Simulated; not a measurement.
Program: an electronic-structure code. Geometries: PBE0-D4/def2-TZVP. ΔE: electronic, gas phase. CCSD(T)/CBS is the MP2 limit (def2-TZVPP, def2-QZVPP) plus CCSD(T) − MP2 in def2-TZVPP, frozen cores. This one scheme is used for every species. DFT in def2-TZVPP. For Ge outer-core shells are correlated without core-valence functions, which leaves a few kJ/mol of doubt a bond. Scalar relativity is left out up to krypton. Each species was taken in one conformer, which may not be the lowest.

Reaction (hydrogenolysis of a Ge–S bond): `C[S][Ge][SH]` + H₂ → `C[S][GeH]` + H₂S

`C[S][Ge][SH]`:

```xyz
8

C    -0.637    0.946    1.151
S    -0.474    0.139   -0.466
Ge    1.371   -1.052   -0.170
S     1.435   -1.971   -2.215
H    -1.590    0.662    1.596
H     0.172    0.650    1.821
H    -0.609    2.027    1.014
H     0.331   -1.401   -2.730
```

H₂:

```xyz
2

H     0.353   -0.033   -0.116
H    -0.353    0.033    0.116
```

`C[S][GeH]`:

```xyz
7

C     0.710   -0.035    0.876
S     0.237    0.591   -0.758
Ge   -1.660   -0.423   -1.168
H    -0.029   -0.743    1.251
H     0.793    0.804    1.567
H     1.679   -0.529    0.799
H    -1.729    0.335   -2.568
```

H₂S:

Z-matrix (Å, degrees):
```
S
H 1 1.341
H 1 1.341 2 92.3
```

**Question.** Is it downhill or uphill in electronic energy at CCSD(T)/CBS, and by how much? (Best estimate.)

**Answer.** Computed: Uphill: ΔE = +0.80 eV.

**Question.** What do these levels give: PBE-D4, PBE0-D4, ωB97X-V, ωB97M-V, r2SCAN, PBE0, HF/def2-TZVPP, MP2/def2-TZVPP, CCSD/def2-TZVPP, CCSD(T)/def2-TZVPP, SCS-MP2/def2-QZVPP, CCSD/CBS(def2)? (Best estimate.)

**Answer.** The calculation gave: PBE-D4 0.88, PBE0-D4 0.82, ωB97X-V 0.73, ωB97M-V 0.76, r2SCAN 0.85, PBE0 0.76, HF/def2-TZVPP 0.52, MP2/def2-TZVPP 0.87, CCSD/def2-TZVPP 0.67, CCSD(T)/def2-TZVPP 0.74, SCS-MP2/def2-QZVPP 0.81, CCSD/CBS(def2) 0.73 eV.

Largest T1 diagnostic among the species: 0.015.

In def2-TZVPP, CCSD(T) changes the Hartree–Fock value by +0.22 eV (the triples alone add +0.07 eV) and MP2 changes it by +0.35 eV. The D4 term adds +0.11 eV with B3LYP and +0.06 eV with PBE0; it sums over pairs of atoms, weighted by their polarisabilities, and B3LYP, whose exchange is more repulsive, gets the larger term.

B3LYP here is the variant with VWN-RPA as its local correlation; programs differ in this.

Wall times of runs on species here (2 to 8 atoms): B97M-V/def2-TZVPP single point (3 runs), 0.15 to 4.3 s each on 2 to 4 threads; wB97X-V/def2-TZVPP single point (4 runs), 0.15 to 11 s each on 2 to 4 threads; PBE0-D4/def2-TZVP vibrational analysis (3 runs), 0.15 to 36 s each on 2 to 4 threads; CCSD(T)/def2-QZVPP single point (3 runs), 0.15 to 21 s each on 2 threads, plus one NVIDIA H100 GPU for one of the runs. They ran on AMD EPYC 7R13 or Arm Neoverse V2 (where recorded). Some hosts and some GPUs were shared, and the program was a development build.
